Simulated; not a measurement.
Results of a calculation; reference values are marked as such.
Ionisation ladder of hafnium, from Hf44+ to Hf65+. Each ion is in the ground configuration listed by NIST, and IE = E(next ion) - E(this ion). Level of theory: non-relativistic Kohn-Sham, PBE, spin-polarised, spherical densities, point nucleus; open shells are filled with parallel spins first (spin-orbit coupling, left out, can overturn this in heavy ions); relativity is left out, which matters for an element this heavy (a radial shooting solver on a logarithmic mesh with Libxc functionals).

| species | configuration | IE, Delta-SCF (eV) | <r> HOMO (bohr) | IE, NIST (eV) | kind | error (eV) |
|---|---|---|---|---|---|---|
| Hf44+ | [Ar] 3d10 | 3759.0 | 0.185 | 3741 | theory | +18.0 |
| Hf45+ | [Ar] 3d9 | 3879.5 | 0.183 | 3858 | theory | +21.5 |
| Hf46+ | [Ar] 3d8 | 4001.0 | 0.182 | 3984 | theory | +17.0 |
| Hf47+ | [Ar] 3d7 | 4123.2 | 0.181 | 4118 | theory | +5.2 |
| Hf48+ | [Ar] 3d6 | 4246.1 | 0.179 | 4246 | theory | +0.1 |
| Hf49+ | [Ar] 3d5 | 4405.9 | 0.177 | 4372 | theory | +33.9 |
| Hf50+ | [Ar] 3d4 | 4534.1 | 0.176 | 4573 | theory | -38.9 |
| Hf51+ | [Ar] 3d3 | 4663.3 | 0.175 | 4703 | theory | -39.7 |
| Hf52+ | [Ar] 3d2 | 4793.1 | 0.174 | 4846 | theory | -52.9 |
| Hf53+ | [Ar] 3d1 | 4923.5 | 0.172 | 4980 | theory | -56.5 |
| Hf54+ | [Ar] | 5280.7 | 0.199 | 5350 | theory | -69.3 |
| Hf55+ | [Ne] 3s2 3p5 | 5392.1 | 0.198 | 5468 | theory | -75.9 |
| Hf56+ | [Ne] 3s2 3p4 | 5501.8 | 0.197 | 5595 | theory | -93.2 |
| Hf57+ | [Ne] 3s2 3p3 | 5647.2 | 0.196 | 5713 | theory | -65.8 |
| Hf58+ | [Ne] 3s2 3p2 | 5761.1 | 0.195 | 6149 | theory | -387.9 |
| Hf59+ | [Ne] 3s2 3p1 | 5873.2 | 0.194 | 6284 | theory | -410.8 |
| Hf60+ | [Ne] 3s2 | 6105.0 | 0.205 | 6545 | theory | -440.0 |
| Hf61+ | [Ne] 3s1 | 6223.4 | 0.204 | 6674 | theory | -450.6 |
| Hf62+ | [Ne] | 14543.2 | 0.0739 | 14678 | theory | -134.8 |
| Hf63+ | [He] 2s2 2p5 | 14844.7 | 0.0735 | 14999 | theory | -154.3 |
| Hf64+ | [He] 2s2 2p4 | 15140.6 | 0.0731 | 15351 | theory | -210.4 |
| Hf65+ | [He] 2s2 2p3 | 15543.0 | 0.0725 | 15680 | theory | -137.0 |

Reference values: NIST Atomic Spectra Database (exp. = measured, semi-emp. = semi-empirical, theory = theoretical value adopted there). The ionisation energy per charge of the ion left behind rises most, in proportion, at Hf62+ ([Ne]), from 100.38 to 230.84 eV. Relativity is left out here, which matters for elements this heavy. Open shells are spherical and high-spin; term and fine-structure splittings are not resolved.

Cost: 23 timed runs behind this took 0.05 to 0.11 s of wall time each (median 0.09 s), on one thread (processor not recorded).
